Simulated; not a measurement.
The numbers below are computed, except where a source is named.
Species: Ce V. Configuration: [Xe]. Level of theory: Dirac Kohn-Sham, AM05, spin-unpolarised, spherical densities, finite nucleus; Fermi nuclear charge, rms radius 4.8771 fm (a radial shooting solver on a logarithmic mesh with Libxc functionals).

Radial electron density D(r) = 4 pi r^2 rho(r):

| r (bohr) | D(r) (e/bohr) |
|---|---|
| 0.003453 | 19.86 |
| 0.004532 | 28.70 |
| 0.005996 | 40.24 |
| 0.007934 | 53.47 |
| 0.01041 | 65.97 |
| 0.01378 | 75.20 |
| 0.01809 | 77.61 |
| 0.02393 | 73.33 |
| 0.03141 | 68.37 |
| 0.04156 | 72.11 |
| 0.05499 | 87.37 |
| 0.07218 | 99.55 |
| 0.0955 | 92.23 |
| 0.1254 | 75.79 |
| 0.1659 | 77.56 |
| 0.2177 | 86.31 |
| 0.288 | 64.88 |
| 0.3811 | 34.46 |
| 0.5003 | 33.32 |
| 0.6619 | 34.15 |
| 0.8688 | 19.84 |
| 1.15 | 10.34 |
| 1.509 | 7.749 |
| 1.996 | 3.888 |
| 2.642 | 0.8748 |
| 3.467 | 0.08176 |
| 4.588 | 0.002217 |

D(r) has 4 maxima, at r = 0.0172, 0.0757, 0.213, 0.587 bohr, and minima at 0.0332, 0.141, 0.433 bohr, inside which lie 2.01, 11.23, 28.94 electrons.

Cost: the calculation behind this took 0.18 s of wall time on one thread (processor not recorded).
